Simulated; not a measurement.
Reactions of C$_{2}$H$_{7}$BFN, SMILES `CCB(N)F`.

Gas-phase electronic energies from the program, PBE0-D4/def2-TZVP geometries. CCSD(T)/CBS adds triple-zeta CCSD(T) − MP2 to the extrapolated MP2 energy (def2 sets, frozen cores). This one scheme is used for every species, atoms too. DFT in def2-TZVPP. Open shells (•) are unrestricted, without spin–orbit coupling. Spin–orbit coupling would lower the free atoms: a little for F. Elements past krypton have def2 core potentials. For Te outer-core shells are correlated without core-valence functions, so the limit isn't a true one: a few kJ/mol of doubt a bond, and 10 to 20 or more in all where bonds break to atoms. Each species was taken in one conformer, which may not be the lowest.

```csv
reaction,MP2/CBS(def2) (kJ/mol),PBE0-D4 (kJ/mol),CCSD(T)/CBS(def2) (kJ/mol)
`CCB(N)F` → `CC[B]N`• + F•,747,693,717
`CCB(N)F` + H₂O → `CCB(N)O` + H–F,25,29,28
`CCB(N)F` + H₂Te → `NB(F)[TeH]` + ethane,-48,-40,-40
`CCB(N)F` + `CC(C)OB(F)S` → `CC(C)OB(N)F` + `CCB(F)S`,8,7,8
`CCB(N)F` + CH₄ → `CCB(C)F` + NH₃,120,119,118
`CCB(N)F` → `[CH2]` (triplet) + `CB(N)F`,436,421,424
`CCB(N)F` + H–F → `NB(F)F` + ethane,-135,-139,-137
`CCB(N)F` + ethylene → `C=CB(F)CC` + NH₃,101,101,101
`CCB(N)F` + CH₄ → `CCB(C)N` + H–F,135,141,139
`CCB(N)F` + `C=CC1(C)CO1` → `C=CB(F)CC` + `CC1(N)CO1`,123,116,119
```

Largest T1 diagnostic: 0.012, for `CC[B]N`•.

Wall times of runs on species here: PBE0-D4/def2-TZVP vibrational analysis (19 runs), 0.8 s to 3.7 min each. They ran on 2 to 4 threads of various AMD EPYC, Arm Neoverse and Intel Xeon processors (where recorded), plus one NVIDIA H100 GPU for one of the runs. Some shared hosts and GPUs; development build.
